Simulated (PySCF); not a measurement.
**PBE0 on Md³⁺ (mendelevium, charge +3)**

Configuration: [Rn] 5f12, one real determinant. Computed with PySCF 2.14 in cc-pVTZ-X2C, with scalar relativity by spin-free X2C-1e.

```json
{
 "Total energy": "-35644.09 hartree",
 "One-electron energy": "-48141.07 hartree",
 "Hartree (Coulomb) energy": "13078.57 hartree",
 "Exchange-correlation energy": "-581.59 hartree",
 "⟨S²⟩": "2.0009",
 "⟨L²⟩": "24.010",
 "Sum of ⟨r⟩": "48.42 bohr",
 "Sum of ⟨r²⟩": "47.35 bohr²",
 "Traceless quadrupole moment −½Σ⟨3z² − r²⟩ along its main axis": "0.316 e·bohr²",
 "Langevin diamagnetic susceptibility": "-37.5 ×10⁻⁶ cm³/mol",
 "Time after the integrals": "7.5 s of wall time on 2 threads of Neoverse-V2 (shared host)"
}
```

```json
{"shell": "1s α", "electrons": "1", "mean orbital energy (hartree)": "-5349.14885", "spread (hartree)": "0", "rms radius, mean of both spins (bohr)": "0.0131"}
{"shell": "1s β", "electrons": "1", "mean orbital energy (hartree)": "-5349.14883", "spread (hartree)": "0", "rms radius, mean of both spins (bohr)": "0.0131"}
{"shell": "2s α", "electrons": "1", "mean orbital energy (hartree)": "-1039.99059", "spread (hartree)": "0", "rms radius, mean of both spins (bohr)": "0.0534"}
{"shell": "2s β", "electrons": "1", "mean orbital energy (hartree)": "-1039.99004", "spread (hartree)": "0", "rms radius, mean of both spins (bohr)": "0.0534"}
{"shell": "2p α", "electrons": "3", "mean orbital energy (hartree)": "-842.94687", "spread (hartree)": "0.00476", "rms radius, mean of both spins (bohr)": "0.0517"}
{"shell": "2p β", "electrons": "3", "mean orbital energy (hartree)": "-842.94628", "spread (hartree)": "0.00443", "rms radius, mean of both spins (bohr)": "0.0517"}
{"shell": "3s α", "electrons": "1", "mean orbital energy (hartree)": "-271.94891", "spread (hartree)": "0", "rms radius, mean of both spins (bohr)": "0.137"}
{"shell": "3s β", "electrons": "1", "mean orbital energy (hartree)": "-271.93517", "spread (hartree)": "0", "rms radius, mean of both spins (bohr)": "0.137"}
{"shell": "3p α", "electrons": "3", "mean orbital energy (hartree)": "-217.99780", "spread (hartree)": "0.02161", "rms radius, mean of both spins (bohr)": "0.144"}
{"shell": "3p β", "electrons": "3", "mean orbital energy (hartree)": "-217.98256", "spread (hartree)": "0.01474", "rms radius, mean of both spins (bohr)": "0.144"}
{"shell": "3d α", "electrons": "5", "mean orbital energy (hartree)": "-173.48427", "spread (hartree)": "0.02153", "rms radius, mean of both spins (bohr)": "0.133"}
{"shell": "3d β", "electrons": "5", "mean orbital energy (hartree)": "-173.47008", "spread (hartree)": "0.01215", "rms radius, mean of both spins (bohr)": "0.133"}
{"shell": "4s α", "electrons": "1", "mean orbital energy (hartree)": "-74.15054", "spread (hartree)": "0", "rms radius, mean of both spins (bohr)": "0.292"}
{"shell": "4s β", "electrons": "1", "mean orbital energy (hartree)": "-74.14190", "spread (hartree)": "0", "rms radius, mean of both spins (bohr)": "0.292"}
{"shell": "4p α", "electrons": "3", "mean orbital energy (hartree)": "-56.41199", "spread (hartree)": "0.03150", "rms radius, mean of both spins (bohr)": "0.318"}
{"shell": "4p β", "electrons": "3", "mean orbital energy (hartree)": "-56.40457", "spread (hartree)": "0.02817", "rms radius, mean of both spins (bohr)": "0.318"}
{"shell": "4d α", "electrons": "5", "mean orbital energy (hartree)": "-39.58975", "spread (hartree)": "0.03547", "rms radius, mean of both spins (bohr)": "0.332"}
{"shell": "4d β", "electrons": "5", "mean orbital energy (hartree)": "-39.58119", "spread (hartree)": "0.02903", "rms radius, mean of both spins (bohr)": "0.332"}
{"shell": "4f α", "electrons": "7", "mean orbital energy (hartree)": "-23.28711", "spread (hartree)": "0.03934", "rms radius, mean of both spins (bohr)": "0.323"}
{"shell": "4f β", "electrons": "7", "mean orbital energy (hartree)": "-23.27064", "spread (hartree)": "0.02826", "rms radius, mean of both spins (bohr)": "0.323"}
{"shell": "5s α", "electrons": "1", "mean orbital energy (hartree)": "-18.12390", "spread (hartree)": "0", "rms radius, mean of both spins (bohr)": "0.590"}
{"shell": "5s β", "electrons": "1", "mean orbital energy (hartree)": "-18.07934", "spread (hartree)": "0", "rms radius, mean of both spins (bohr)": "0.590"}
{"shell": "5p α", "electrons": "3", "mean orbital energy (hartree)": "-12.36498", "spread (hartree)": "0.06116", "rms radius, mean of both spins (bohr)": "0.667"}
{"shell": "5p β", "electrons": "3", "mean orbital energy (hartree)": "-12.30687", "spread (hartree)": "0.03390", "rms radius, mean of both spins (bohr)": "0.667"}
{"shell": "5d α", "electrons": "5", "mean orbital energy (hartree)": "-6.58189", "spread (hartree)": "0.07402", "rms radius, mean of both spins (bohr)": "0.778"}
{"shell": "5d β", "electrons": "5", "mean orbital energy (hartree)": "-6.50629", "spread (hartree)": "0.02491", "rms radius, mean of both spins (bohr)": "0.778"}
{"shell": "6s α", "electrons": "1", "mean orbital energy (hartree)": "-3.48931", "spread (hartree)": "0", "rms radius, mean of both spins (bohr)": "1.29"}
{"shell": "6s β", "electrons": "1", "mean orbital energy (hartree)": "-3.44150", "spread (hartree)": "0", "rms radius, mean of both spins (bohr)": "1.29"}
{"shell": "6p α", "electrons": "3", "mean orbital energy (hartree)": "-2.08340", "spread (hartree)": "0.03737", "rms radius, mean of both spins (bohr)": "1.61"}
{"shell": "6p β", "electrons": "3", "mean orbital energy (hartree)": "-2.05030", "spread (hartree)": "0.02108", "rms radius, mean of both spins (bohr)": "1.61"}
{"shell": "5f α", "electrons": "7", "mean orbital energy (hartree)": "-1.42096", "spread (hartree)": "0.07359", "rms radius, mean of both spins (bohr)": "1.13"}
{"shell": "5f β", "electrons": "5", "mean orbital energy (hartree)": "-1.37239", "spread (hartree)": "0.04890", "rms radius, mean of both spins (bohr)": "1.13"}
```

⟨L²⟩ = 24.01 against 30 for a pure H term, so this real determinant mixes terms. Spin-orbit coupling, absent here, splits the open shell strongly.

Densities and radii are taken from the X2C orbitals without a picture-change correction, which distorts them close to the nucleus.
